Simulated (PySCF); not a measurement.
technetium atom (Tc), sextet (core potentials on Tc); PBE0/def2-SVP, TDA in PySCF.

This input runs without error.

The PySCF input:
```python
from pyscf import gto, scf, dft, tdscf

mol = gto.M(
    atom='''
Tc    0.00000000    0.00000000    0.00000000
''',
    basis='def2-svp',
    ecp={'Tc': 'def2-svp'},
    spin=5,
    verbose=3,
)

mf = dft.UKS(mol)
mf.xc = 'pbe0'
mf.kernel()
td = mf.TDA()
td.nstates = 5
td.kernel()
td.analyze(verbose=3)
```

It converges to -80.66908 Eh, on a non-spherical 4d⁶5s¹ sextet rather than the 4d⁵5s² (⁶S) ground state of the real atom.

Edit:
```diff
 td.nstates = 5
+td.max_cycle = 1
 td.kernel()
```

**Question.** Predict the outcome of the edited job.

**Answer.** td.max_cycle is too small. The run doesn't converge: `TD-SCF states [0, 1, 2, 3] not converged.`.

Edit:
```diff
 mf.kernel()
-td = mf.TDA()
+td = mf.TDDFT_TDA()
 td.nstates = 5
```

**Question.** What does the program do after this edit?

**Answer.** The class name is misspelt. The run stops with an error: `AttributeError: 'UKS' object has no attribute 'TDDFT_TDA'`.
